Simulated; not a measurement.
Values are calculated unless marked as measured or tabulated.
Problem. These are the eigenvalues of the occupied orbitals of an atom or ion with whole-number occupations (eV). Level of theory: Dirac Kohn-Sham, PBE, spin-unpolarised, spherical densities, finite nucleus; Fermi nuclear charge, rms radius of each element as measured or else 0.836 A^(1/3) + 0.57 fm (a radial shooting solver on a logarithmic mesh with Libxc functionals).

| orbital | eigenvalue |
|---|---|
| 1s1/2 | -109671.6 |
| 2s1/2 | -20322.55 |
| 2p1/2 | -19600.54 |
| 2p3/2 | -16168.00 |
| 3s1/2 | -5098.023 |
| 3p1/2 | -4765.958 |
| 3p3/2 | -3979.823 |
| 3d3/2 | -3442.948 |
| 3d5/2 | -3281.590 |
| 4s1/2 | -1286.902 |
| 4p1/2 | -1137.554 |
| 4p3/2 | -934.9601 |
| 4d3/2 | -694.0378 |
| 4d5/2 | -656.5547 |
| 4f5/2 | -340.5872 |
| 4f7/2 | -331.0316 |
| 5s1/2 | -288.9124 |
| 5p1/2 | -231.9499 |
| 5p3/2 | -185.5501 |
| 5d3/2 | -101.8611 |
| 5d5/2 | -95.0275 |
| 6s1/2 | -52.8574 |
| 6p1/2 | -36.3643 |
| 6p3/2 | -28.4283 |
| 7s1/2 | -10.0296 |
| 6d3/2 | -9.8127 |

Which element is it, and in what charge state? The configuration may be excited. Open shells, if any, fill j = l - 1/2 first.

Solution. Z = 90, thorium, charge +1: Th+ in [Rn] 6d1 7s2. The list shows which subshells hold electrons but not how many an open one holds; the 1s level, -4030.4 hartree, gives Z - s = 89.8 by -(Z - s)^2/2, which with screening and relativity narrows Z to a few neighbours, and the depths of the outer levels then fix element, charge and occupations together.

Timing: the run behind this took 0.27 s of wall time on one thread (processor not recorded).
